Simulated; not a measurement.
Reactions of `C[O][Sn]([F])([F])[F]`.

Gas-phase electronic energies from the program, PBE0-D4/def2-TZVP geometries. CCSD(T)/CBS adds triple-zeta CCSD(T) − MP2 to the extrapolated MP2 energy (def2 sets, frozen cores). This one scheme is used for every species. DFT in def2-TZVPP. B3LYP here is the variant with VWN-RPA as its local correlation; programs differ in this. Triplets are unrestricted, without spin–orbit coupling. def2 core potentials past Kr. For Ge, Sn outer-core shells are correlated without core-valence functions, which leaves a few kJ/mol of doubt a bond. Scalar relativity is left out up to krypton. Each species was taken in one conformer, which may not be the lowest.

| reaction | CCSD(T)/CBS(def2) (kcal/mol) |
| --- | --- |
| `C[O][Sn]([F])([F])[F]` + H₂O → `[OH][Sn]([F])([F])[F]` + CH₃OH | 0.5 |
| `C[O][Sn]([F])([F])[F]` + GeH₄ → `C[O][Sn]([F])([F])[GeH3]` + H–F | ? |
| `C[O][Sn]([F])([F])[F]` + `C#CCOC` → `C#CC(C)OC` + `[OH][Sn]([F])([F])[F]` | -19.1 |
| `C[O][Sn]([F])([F])[F]` + CH₃OH → `C[O][Sn]([F])([F])[O]C` + H–F | ? |
| `C[O][Sn]([F])([F])[F]` + NH₃ → `C[O][Sn]([NH2])([F])[F]` + H–F | ? |
| `C[O][Sn]([F])([F])[F]` → F₂ + `C[O][Sn][F]` | 139.3 |
| `C[O][Sn]([F])([F])[F]` + HCl → `[F][Sn]([F])([F])[Cl]` + CH₃OH | -13.4 |
| `C[O][Sn]([F])([F])[F]` → `FC(F)(F)[O][SnH3]` | 57.0 |
| `C[O][Sn]([F])([F])[F]` + dimethylamine → `C[N](C)[Sn]([F])([F])[F]` + CH₃OH | 1.0 |
| `C[O][Sn]([F])([F])[F]` → `[CH2]` (triplet) + `[OH][Sn]([F])([F])[F]` | 90.1 |

**Question.** Fill in the missing values. (Best estimate.)

**Answer.** The calculation gave: `C[O][Sn]([F])([F])[F]` + GeH₄ → `C[O][Sn]([F])([F])[GeH3]` + H–F: -8.4 kcal/mol; `C[O][Sn]([F])([F])[F]` + CH₃OH → `C[O][Sn]([F])([F])[O]C` + H–F: +4.5 kcal/mol; `C[O][Sn]([F])([F])[F]` + NH₃ → `C[O][Sn]([NH2])([F])[F]` + H–F: +6.2 kcal/mol.

Largest T1 diagnostic: 0.017, for `C[O][Sn][F]`.

Wall times of runs on species here (2 to 14 atoms): PBE0-D4/def2-TZVPP single point (20 runs), 0.15 to 10 s each on 2 to 4 threads, plus one NVIDIA H100 GPU for 3 of the runs; PBE0-D4/def2-TZVP vibrational analysis (19 runs), 0.8 s to 2.8 min each on 2 to 4 threads, plus one NVIDIA H100 GPU for 4 of the runs. They ran on various AMD EPYC and Arm Neoverse processors (where recorded). Some hosts and some GPUs were shared with other jobs. The program was a development build.
